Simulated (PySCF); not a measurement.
Compound: C6H8NO (doublet state).
Geometry (GFN2-xTB, Å), atoms numbered from 1 in this order:
```xyz
16
C6H8NO angstrom
C     -2.611    1.065   -0.701
C     -1.501    0.399    0.018
C     -0.486   -0.369   -0.651
C      0.159   -1.590    0.030
C      0.895   -0.521   -0.042
N      2.037    0.173    0.232
C      3.106   -0.369    0.888
O      3.171   -1.491    1.309
H     -2.479    0.986   -1.778
H     -3.576    0.619   -0.440
H     -2.678    2.123   -0.432
H     -1.487    0.444    1.095
H     -0.564   -0.381   -1.737
H     -0.001   -2.577    0.383
H      2.081    1.131   -0.087
H      3.927    0.366    0.980
```

The hyperfine couplings belong to this conformer and change with its torsions.

Identity: `C[CH][C@@H]1C=C1NC=O` [radical].

Theory: PySCF, UKS B3LYP, pcH-1 on C H N O, non-relativistic, mean-field spin-orbit, GIAO. Isolated species at its GFN2-xTB geometry (one conformer only). The geometry wasn't refined by DFT: couplings that depend on bond lengths, twists or pyramidal angles can differ widely from those at the functional's own minimum.

Count the α and β electrons and give S(S+1).

Nα = 30, Nβ = 29 (59 in all), and S(S+1) = 0.75 for S = 1/2.

Mulliken spin populations, one withheld:

```json
{"atom": "C1", "bound to": "C2, H9, H10, H11", "population": "-0.0802"}
{"atom": "C2", "bound to": "C1, C3, H12", "population": "+0.9473"}
{"atom": "C3", "bound to": "C2, C4, C5, H13", "population": "-0.1041"}
{"atom": "C4", "bound to": "C3, C5, H14", "population": "+0.0847"}
{"atom": "C5", "bound to": "C4, N6, C3", "population": "?"}
{"atom": "N6", "bound to": "C5, C7, H15", "population": "+0.0037"}
{"atom": "C7", "bound to": "N6, O8, H16", "population": "+0.0030"}
{"atom": "O8", "bound to": "C7", "population": "+0.0025"}
{"atom": "H9", "bound to": "C1", "population": "+0.0017"}
{"atom": "H10", "bound to": "C1", "population": "+0.0467"}
{"atom": "H11", "bound to": "C1", "population": "+0.0366"}
{"atom": "H12", "bound to": "C2", "population": "-0.0427"}
{"atom": "H13", "bound to": "C3", "population": "+0.0006"}
{"atom": "H14", "bound to": "C4", "population": "+0.0101"}
{"atom": "H15", "bound to": "N6", "population": "+0.0008"}
{"atom": "H16", "bound to": "C7", "population": "+0.0025"}
```

Complete the table.

1 − (0.9132) gives +0.087, since all populations sum to 2S.

How is the spin shared among the elements?

Carbon +0.94, hydrogen +0.06, nitrogen 0.00, oxygen 0.00. The positive populations sum to 1.23, the negative ones to -0.23.

With ⟨S²⟩ = 0.7555, find the sum of squared α–β overlaps and estimate the admixture of higher spin.

For a single determinant ⟨S²⟩ = S(S+1) + Nβ − Σ|⟨iα|jβ⟩|², so the squared overlaps of occupied orbitals sum to 29 − 0.0055 = 28.9945. If the quartet state (S + 1) were the only admixture, its weight would be 0.0055/(2S + 2) = 0.18 %.

What Fermi-contact NMR shifts do the couplings of C1, C3, N6, C7, H12, H13, H14 imply at 350 K (Curie law, g = gₑ)?

δ = a_FC·h·gₑ μB S(S+1)/(3 g_N μN kT), with k/h = 20836.6 MHz/K:

```csv
nuclei,isotope,a_FC (MHz),g_N,contact shift (ppm)
C1,13C,-32.27,1.4048,-2895
C3,13C,-41.98,1.4048,-3766
N6,14N,4.36,0.4038,+1360
C7,13C,5.25,1.4048,+471
H12,1H,-56.49,5.5857,-1275
H13,1H,0.99,5.5857,+22
H14,1H,21.41,5.5857,+483
```

All at the stated temperature.

Run time: the PySCF run behind this (16 atoms in its input) needed 76 s on one thread of Arm Neoverse V2, with a peak memory of 1 GiB. The host was shared, so the time is rough.
